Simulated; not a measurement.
Problem. No, 102 electrons, occupied as [Xe] 4f14 5d10 5f14 6s1.75 6p6 7s2 7p0.25 (fractional occupations, a model configuration). Method: Dirac Kohn-Sham, PW91, spin-unpolarised, spherical densities, point nucleus; open shells are shared between the two j in proportion to 2j + 1; computed with a radial shooting solver on a logarithmic mesh with Libxc functionals. Some entries of the table are withheld. Estimate them.

orbital,occ.,eigenvalue (hartree),<r^2> (bohr^2)
1s1/2,2,(1),0.0001916
2s1/2,2,-1072.353,0.002774
2p1/2,2,-1036.530,0.001864
2p3/2,4,-797.6117,0.003020
3s1/2,2,-279.1067,0.01808
3p1/2,2,-262.9899,0.01608
3p3/2,4,-206.4542,0.02210
3d3/2,4,(2),0.01636
3d5/2,6,(3),0.01792
4s1/2,2,-75.10916,0.08222
4p1/2,2,-67.66678,0.08104
4p3/2,4,-52.18201,0.1064
4d3/2,4,-40.80815,(4)
4d5/2,6,-38.10024,(5)
4f5/2,6,(6),0.09902
4f7/2,8,(7),0.1025
5s1/2,2,-17.38455,0.3328
5p1/2,2,(8),0.3538
5p3/2,4,(9),0.4657
5d3/2,4,-5.78521,0.5580
5d5/2,6,-5.18883,0.6037
6s1/2,1.75,-2.40514,1.625
6p1/2,2,-1.48411,2.038
6p3/2,4,-0.87028,3.064
5f5/2,6,-0.32268,1.318
5f7/2,8,-0.23634,1.454
7s1/2,2,-0.17714,15.01
7p1/2,0.0833333,-0.06213,31.17
7p3/2,0.166667,-0.03683,53.24

Solution. 
(1) 1s1/2 eigenvalue (hartree): -5512.803
(2) 3d3/2 eigenvalue (hartree): -182.3460
(3) 3d5/2 eigenvalue (hartree): -171.6881
(4) 4d3/2 <r^2> (bohr^2): 0.1031
(5) 4d5/2 <r^2> (bohr^2): 0.1107
(6) 4f5/2 eigenvalue (hartree): -23.11071
(7) 4f7/2 eigenvalue (hartree): -22.34964
(8) 5p1/2 eigenvalue (hartree): -14.29191
(9) 5p3/2 eigenvalue (hartree): -10.21350

The calculation behind this took 0.35 s (wall time) on one thread (processor not recorded).
